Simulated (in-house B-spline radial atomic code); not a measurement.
Mt³⁺. Computed with a B-spline radial atomic code. Model: all-electron spherical atom, spin shells full or empty, radial basis limit, no spin-orbit coupling, Breit or QED, empty-state partial waves extrapolated as (l+1/2)^-4, RPA, G0W0 and static COHSEX of the highest shell as one setting changes (uncorrelated shells keep exact exchange).

Configuration taken from the isoelectronic series.

In a row where one electron alone is correlated, RPA and GW hold only self-correlation.

Without the two-electron picture change, core correlation of heavy ions comes too large.

Given: element Mt; charge 3; filled core Rn; hamiltonian one-electron scalar X2C; mean-field start HSE06; highest l of empty states 9; nuclear rms radius 6.0196 fm; highest mean-field shell 7s up.

Shell: 5f 7 7, 6d 5 0, 7s 1 0 (electrons up and down).

| lowest nl shells left uncorrelated | RPA correlation energy (hartree) | G0W0 level (eV) | G0W0 minus most complete (meV) | COHSEX level (eV) |
| --- | --- | --- | --- | --- |
| 0 | -10.206 | -41.149 | 0 | -42.838 |
| 1 | -9.7904 | -41.149 | 0.1 | -42.838 |
| 2 | -9.5385 | -41.149 | -0.4 | -42.839 |
| 3 | -8.8388 | -41.148 | 0.4 | -42.837 |
| 4 | -8.6277 | -41.15 | -1.6 | -42.842 |
| 5 | -7.9645 | -41.149 | -0.8 | -42.842 |
| 6 | -6.8368 | -41.144 | 4.3 | -42.833 |
| 7 | -6.6452 | -41.152 | -3 | -42.85 |
| 8 | -6.0585 | -41.151 | -2.1 | -42.853 |
| 9 | ? | ? | ? | ? |
| 10 | -3.4981 | -41.095 | 53.7 | -42.772 |
| 11 | -3.3469 | -41.11 | 38.8 | -42.807 |
| 12 | -2.8542 | -41.114 | 34.9 | -42.827 |
| 13 | -1.9668 | -41.086 | 62.6 | -42.764 |
| 14 | -1.7815 | -41.144 | 4.4 | -42.862 |
| 15 | ? | ? | ? | ? |
| 16 | -0.17235 | -40.66 | 489 | -42.079 |
| 17 | -0.0099128 | -40.073 | 1075.6 | -40.661 |

**Question.** What follows for lowest nl shells left uncorrelated = 15?

**Answer.** RPA correlation energy -1.1761 hartree; G0W0 level -41.079 eV; G0W0 minus most complete 69.5 meV; COHSEX level -42.773 eV.

**Question.** What follows for lowest nl shells left uncorrelated = 9?

**Answer.** RPA correlation energy -5.015 hartree; G0W0 level -41.138 eV; G0W0 minus most complete 10.5 meV; COHSEX level -42.834 eV.

Timing: 18 timed runs behind this needed 6 to 52 s of wall time each (median 26 s), on one thread of Arm Neoverse N1. The hosts were shared with other jobs.
